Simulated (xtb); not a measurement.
xtb input (GFN2-xTB):

```bash
xtb mol.xyz --gfn 2 --sp --chrg 0 --uhf 1
```
mol.xyz:
```
4

C      0.57500851    -0.22014435     0.55248107
Br     0.51580817     1.53752789    -0.06876880
Br    -0.64155995    -1.48937393    -0.07032324
H      0.95126138    -0.36452261     1.55333530
```

Output:

```
           -------------------------------------------------
          |                Calculation Setup                |
           -------------------------------------------------

           -------------------------------------------------
          |                 G F N 2 - x T B                 |
           -------------------------------------------------

        Reference                      10.1021/acs.jctc.8b01176
      * Hamiltonian:
        H0-scaling (s, p, d)           1.850000    2.230000    2.230000
        zeta-weighting                 0.500000
      * Dispersion:
        s8                             2.700000
        a1                             0.520000
        a2                             5.000000
        s9                             5.000000
      * Repulsion:
        kExp                           1.500000    1.000000
        rExp                           1.000000
      * Coulomb:
        alpha                          2.000000
        third order                    shell-resolved
        anisotropic                    true
        a3                             3.000000
        a5                             4.000000
        cn-shift                       1.200000
        cn-exp                         4.000000
        max-rad                        5.000000

          ...................................................
          :                      SETUP                      :
          :.................................................:
          :  # basis functions                  25          :
          :  # atomic orbitals                  23          :
          :  # shells                            9          :
          :  # electrons                        19          :
          :  max. iterations                   250          :
          :  Hamiltonian                  GFN2-xTB          :
          :  restarted?                      false          :
          :  GBSA solvation                  false          :
          :  PC potential                    false          :
          :  electronic temp.          300.0000000     K    :
          :  accuracy                    1.0000000          :
          :  -> integral cutoff          0.2500000E+02      :
          :  -> integral neglect         0.1000000E-07      :
          :  -> SCF convergence          0.1000000E-05 Eh   :
          :  -> wf. convergence          0.1000000E-03 e    :
          :  Broyden damping             0.4000000          :
          :  net charge                          0          :
          :  unpaired electrons                  1          :
          ...................................................

 iter      E             dE          RMSdq      gap      omega  full diag
   1    -10.7415378 -0.107415E+02  0.606E+00    2.99       0.0  T
   2    -10.7513226 -0.978481E-02  0.469E+00    3.45       1.0  T
   3    -10.7632693 -0.119467E-01  0.202E+00    3.11       1.0  T
   4    -10.7690376 -0.576831E-02  0.727E-01    3.21       1.0  T
   5    -10.7691782 -0.140546E-03  0.252E-01    3.19       1.0  T
   6    -10.7691692  0.896360E-05  0.169E-01    3.20       1.0  T
   7    -10.7692230 -0.537897E-04  0.283E-02    3.19       1.8  T
   8    -10.7692233 -0.294581E-06  0.995E-03    3.19       5.0  T
   9    -10.7692234 -0.713845E-07  0.686E-03    3.19       7.3  T
  10    -10.7692234 -0.801877E-07  0.225E-03    3.19      22.2  T
  11    -10.7692235 -0.116676E-07  0.183E-04    3.19     273.9  T
  12    -10.7692235  0.608402E-10  0.155E-04    3.19     321.9  T

   *** convergence criteria satisfied after 12 iterations ***

         #    Occupation            Energy/Eh            Energy/eV
      -------------------------------------------------------------
         1        2.0000           -0.8697709             -23.6677
       ...           ...                  ...                  ...
         4        2.0000           -0.5419784             -14.7480
         5        2.0000           -0.5297862             -14.4162
         6        2.0000           -0.4899558             -13.3324
         7        2.0000           -0.4516155             -12.2891
         8        2.0000           -0.4451182             -12.1123
         9        2.0000           -0.4441582             -12.0862
        10        1.0000           -0.3674590              -9.9991 (HOMO)
        11                         -0.2503140              -6.8114 (LUMO)
        12                         -0.1904564              -5.1826
        13                         -0.0044145              -0.1201
        14                         -0.0022762              -0.0619
        15                          0.0029590               0.0805
       ...                                ...                  ...
        23                          0.5463603              14.8672
      -------------------------------------------------------------
                  HL-Gap            0.1171450 Eh            3.1877 eV
             Fermi-level           -0.3573476 Eh           -9.7239 eV

 SCC (total)                   0 d,  0 h,  0 min,  0.005 sec
 SCC setup                      ...        0 min,  0.000 sec (  2.760%)
 Dispersion                     ...        0 min,  0.000 sec (  0.713%)
 classical contributions        ...        0 min,  0.000 sec (  0.576%)
 integral evaluation            ...        0 min,  0.001 sec ( 16.574%)
 iterations                     ...        0 min,  0.003 sec ( 54.484%)
 molecular gradient             ...        0 min,  0.001 sec ( 21.268%)
 printout                       ...        0 min,  0.000 sec (  3.231%)

         :::::::::::::::::::::::::::::::::::::::::::::::::::::
         ::                     SUMMARY                     ::
         :::::::::::::::::::::::::::::::::::::::::::::::::::::
         :: total energy             -10.733588753410 Eh    ::
         :: gradient norm              0.007024588610 Eh/a0 ::
         :: HOMO-LUMO gap              3.187678026131 eV    ::
         ::.................................................::
         :: SCC energy               -10.769223377385 Eh    ::
         :: -> isotropic ES            0.002406790316 Eh    ::
         :: -> anisotropic ES          0.001431879881 Eh    ::
         :: -> anisotropic XC         -0.000174291951 Eh    ::
         :: -> dispersion             -0.002475072403 Eh    ::
         :: repulsion energy           0.035634623974 Eh    ::
         :: add. restraining           0.000000000000 Eh    ::
         :: total charge               0.000000000000 e     ::
         :::::::::::::::::::::::::::::::::::::::::::::::::::::

           -------------------------------------------------
          |                Property Printout                |
           -------------------------------------------------

    * Orbital Energies and Occupations

         #    Occupation            Energy/Eh            Energy/eV
      -------------------------------------------------------------
         1        2.0000           -0.8697709             -23.6677
         2        2.0000           -0.8648962             -23.5350
         3        2.0000           -0.6134531             -16.6929
         4        2.0000           -0.5419784             -14.7480
         5        2.0000           -0.5297862             -14.4162
         6        2.0000           -0.4899558             -13.3324
         7        2.0000           -0.4516155             -12.2891
         8        2.0000           -0.4451182             -12.1123
         9        2.0000           -0.4441582             -12.0862
        10        1.0000           -0.3674590              -9.9991 (HOMO)
        11                         -0.2503140              -6.8114 (LUMO)
        12                         -0.1904564              -5.1826
Note: The following floating-point exceptions are signalling: IEEE_DENORMAL
normal termination of xtb
        13                         -0.0044145              -0.1201
        14                         -0.0022762              -0.0619
        15                          0.0029590               0.0805
        16                          0.0035559               0.0968
        17                          0.0045463               0.1237
        18                          0.0196053               0.5335
        19                          0.0199979               0.5442
        20                          0.0833549               2.2682
        21                          0.2139255               5.8212
       ...                                ...                  ...
        23                          0.5463603              14.8672
      -------------------------------------------------------------
                  HL-Gap            0.1171450 Eh            3.1877 eV
             Fermi-level           -0.3573476 Eh           -9.7239 eV

     #   Z          covCN         q      C6AA      α(0)
     1   6 C        2.764     0.042    27.032     8.515
     2  35 Br       1.157    -0.062   186.724    22.033
     3  35 Br       1.157    -0.062   186.724    22.033
     4   1 H        0.927     0.081     1.968     2.194

 Mol. C6AA /au·bohr⁶  :       1151.087383
 Mol. C8AA /au·bohr⁸  :      62566.256145
 Mol. α(0) /au        :         54.773197

Wiberg/Mayer (AO) data.
largest (>0.10) Wiberg bond orders for each atom

 ---------------------------------------------------------------------------
     #   Z sym  total        # sym  WBO       # sym  WBO       # sym  WBO
 ---------------------------------------------------------------------------
     1   6 C    3.440 --     3 Br   1.240     2 Br   1.240     4 H    0.961
     2  35 Br   1.370 --     1 C    1.240     3 Br   0.114
     3  35 Br   1.370 --     1 C    1.240     2 Br   0.114
     4   1 H    0.993 --     1 C    0.961
 ---------------------------------------------------------------------------

Topologies differ in total number of bonds
Writing topology from bond orders to xtbtopo.mol

molecular dipole:
                 x           y           z       tot (Debye)
 q only:        0.206      -0.079       0.298
   full:        0.312      -0.120       0.543       1.620
molecular quadrupole (traceless):
                xx          xy          yy          xz          yz          zz
 q only:        0.273      -0.757      -1.416       0.710      -0.273       1.143
  q+dip:        1.159      -2.907      -5.330       0.786      -0.306       4.171
   full:        1.053      -2.469      -4.458       0.687      -0.267       3.405

           -------------------------------------------------
          | TOTAL ENERGY              -10.733588753410 Eh   |
          | GRADIENT NORM               0.007024588610 Eh/α |
          | HOMO-LUMO GAP               3.187678026131 eV   |
           -------------------------------------------------

------------------------------------------------------------------------
------------------------------------------------------------------------
 total:
 SCF:
```
